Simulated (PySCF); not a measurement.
H4Sn, singlet, geometry from GFN2-xTB (such geometries of metal compounds can be far from the true shape) (core potentials on Sn); HF/def2-TZVP run with PySCF.

Starting point, a job that works:

Input for PySCF:
```python
from pyscf import gto, scf

mol = gto.M(
    atom='''
Sn    0.000000   -0.000000   -0.000000
H    -1.092443    1.126904   -0.470603
H     0.231785   -1.076256   -1.213574
H    -0.560183   -0.783687    1.325459
H     1.420841    0.733038    0.358718
''',
    basis='def2-tzvp',
    ecp={'Sn': 'def2-tzvp'},
    charge=0,
    spin=0,
    verbose=4,
)

mf = scf.RHF(mol)
mf.kernel()
```

It converges to -215.63800 Eh.

Edit:
```diff
 mf = scf.RHF(mol)
+mf.max_cycle = 2
 mf.kernel()
```

### Question
Predict the outcome of the edited job.

### Answer
max_cycle is too small for the SCF. The run doesn't converge: `SCF not converged.`.

Edit:
```diff
     atom='''
-Sn    0.000000   -0.000000   -0.000000
-H    -1.092443    1.126904   -0.470603
-H     0.231785   -1.076256   -1.213574
-H    -0.560183   -0.783687    1.325459
-H     1.420841    0.733038    0.358718
+Sn    0.00000000   -0.00000000   -0.00000000
+H    -0.49159931    0.50710688   -0.21177139
+H     0.23178506   -1.07625557   -1.21357383
+H    -0.56018288   -0.78368680    1.32545915
+H     1.42084073    0.73303819    0.35871776
 ''',
```

### Question
Predict the outcome of the edited job.

### Answer
Atom 2 was placed far too close to atom 1. The run ends without an error, but with the wrong result: -214.24876 Eh against -215.63800 Eh for the correct input (871.8 kcal/mol). Signs: nuclear repulsion 38.49 Eh in place of 29.61 Eh.

Edit:
```diff
     spin=0,
+    max_memory=4,
 )
```

### Question
What does the program do after this edit?

### Answer
max_memory was typed in GB, but PySCF reads MB. The program accepts it and gives the same energy as the correct input, -215.63800 Eh, so here the slip does no harm.

Edit:
```diff
     charge=0,
-    spin=0,
+    spin=1,
 )
```

### Question
What does the program do after this edit?

### Answer
spin was given the multiplicity 2S+1, but PySCF reads 2S. The program stops before any SCF cycle: `RuntimeError: Electron number 26 and spin 1 are not consistent`.

Edit:
```diff
     atom='''
-Sn    0.000000   -0.000000   -0.000000
-H    -1.092443    1.126904   -0.470603
-H     0.231785   -1.076256   -1.213574
-H    -0.560183   -0.783687    1.325459
-H     1.420841    0.733038    0.358718
+Sn    0.00000000   -0.00000000   -0.00000000
+Hh    -1.09244291    1.12690418   -0.47060308
+H     0.23178506   -1.07625557   -1.21357383
+H    -0.56018288   -0.78368680    1.32545915
+H     1.42084073    0.73303819    0.35871776
 ''',
```

### Question
Predict the outcome of the edited job.

### Answer
The element symbol of atom 2 was typed as Hh. The program stops before any SCF cycle: `RuntimeError: Unsupported atom symbol HH`.
